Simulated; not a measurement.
Cn I, 112 electrons, occupied as [Rn] 5f14 6d10 7s2 (a chosen configuration; the ground configuration is not known). All-electron calculation, scalar-relativistic Kohn-Sham, PBE, spin-polarised, spherical densities, point nucleus. Program: a radial shooting solver on a logarithmic mesh with Libxc functionals.

Normalised radial functions P(r) = r R(r), r in bohr:

```
   r/bohr * 7s (the largest magnitude, 0.74, reaches the edge; | marks zero)
 0.001131                             | *
 0.001546                             | *
 0.002112                             | *
 0.002885                             | *
 0.003941                             | *
 0.005385                             | *
 0.007298                             |*
  0.00997                             *
  0.01362                           * |
  0.01861                          *  |
  0.02542                          *  |
  0.03473                           * |
  0.04707                             |*
   0.0643                             |   *
  0.08784                             |   *
     0.12                            *|
   0.1639                       *     |
    0.224                          *  |
   0.3035                             |     *
   0.4147                             |       *
   0.5665                        *    |
    0.774                *            |
    1.057                           * |
    1.433                             |                *
    1.958                             |                          *
    2.675                             |                      *
    3.654                             |            *
    4.992                             |    *
    6.819                             |*
```

7s: eigenvalue -9.443 eV, 6 radial nodes at r = 0.00997, 0.0442, 0.116, 0.250, 0.507, 1.09 bohr, <r> = 2.44 bohr, 90 % of the charge inside 3.60 bohr.

Time and hardware: the calculation behind this took 0.44 s on one thread (processor not recorded).
